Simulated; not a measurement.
The plutonium ion Pu4+, 90 electrons, occupied as [Rn] 5f3 7p1 (not the ground configuration).

Calculated with a radial shooting solver on a logarithmic mesh with Libxc functionals: scalar-relativistic Kohn-Sham, SCAN, spin-unpolarised, spherical densities, finite nucleus; meta-GGA in the generalised Kohn-Sham scheme; Fermi nuclear charge, rms radius 5.8948 fm.

Energy parts (eV):
total: -804096.51
kinetic: 953037.06
electron-nucleus: -2037518.10
Hartree: 293720.57
exchange-correlation: -13336.05

Orbitals (lengths in bohr, moments of r in powers of bohr; r(max) is where P^2 peaks):
orbital	occ.	eigenvalue (eV)	r(max)	<1/r>	<r^4>
1s	2	-122358.5	0.007815	127.4	1.748e-07
2s	2	-23148.97	0.04669	30.09	0.00002365
2p	6	-19102.75	0.04015	24.83	0.00002200
3s	2	-5942.269	0.1323	11.08	0.0008316
3p	6	-4820.331	0.1355	9.603	0.001009
3d	10	-3873.462	0.1111	8.878	0.0007838
4s	2	-1581.160	0.2944	4.835	0.01659
4p	6	-1213.570	0.3154	4.239	0.02323
4d	10	-852.1769	0.3183	3.827	0.02909
4f	14	-474.6712	0.2758	3.483	0.03239
5s	2	-395.1624	0.6087	2.193	0.2906
5p	6	-280.1958	0.6763	1.895	0.4751
5d	10	-160.3113	0.7580	1.588	0.9332
6s	2	-97.2920	1.271	0.9677	6.017
6p	6	-67.3120	1.491	0.7991	12.14
5f	3	-50.5469	0.9584	1.102	4.840
7p	1	-26.0473	3.339	0.3601	244.6

The highest occupied level is 7p at -26.047 eV. The density falls to 0.001 e/bohr^3 at r = 4.40 bohr.

Run time: the run behind this took 0.23 s of wall time on one thread (processor not recorded).
